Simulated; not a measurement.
All-electron atom: the californium ion Cf75+ in [Ar] 3d5. All-electron calculation, scalar-relativistic Kohn-Sham, SCAN, spin-polarised, spherical densities, finite nucleus; open shells are filled with parallel spins first (spin-orbit coupling, left out, can overturn this in heavy ions); meta-GGA in the generalised Kohn-Sham scheme; Fermi nuclear charge, rms radius 5.84 fm (estimated from 0.836 A^(1/3) + 0.57 fm). Program: a radial shooting solver on a logarithmic mesh with Libxc functionals.

Normalised radial functions P(r) = r R(r), r in bohr:

r	3s up
0.00092	0.6782
0.00116	0.7744
0.001463	0.8764
0.001845	0.9804
0.002327	1.0803
0.002935	1.1669
0.003701	1.2267
0.004668	1.2417
0.005886	1.1888
0.007423	1.0417
0.009362	0.7745
0.0119	0.3539
0.01501	-0.1868
0.01893	-0.8115
0.02387	-1.4144
0.0301	-1.8236
0.03796	-1.8271
0.04788	-1.2518
0.06038	-0.0866
0.07614	1.3952
0.09603	2.6644
0.1211	3.1670
0.1527	2.7255
0.1942	1.6764
0.2448	0.7320
0.3088	0.2100
0.3894	0.0360
0.4911	0.0033
0.6193	0.0001
0.781	0.0000

3s up: eigenvalue -12089.5 eV, 2 radial nodes at r = 0.0139, 0.0612 bohr, <r> = 0.129 bohr, 90 % of the charge inside 0.189 bohr.

Empty levels of this run are not shown, since the potential may be unsettled where no density lies.

Timing: the calculation behind this took 0.13 s of wall time on one thread (processor not recorded).
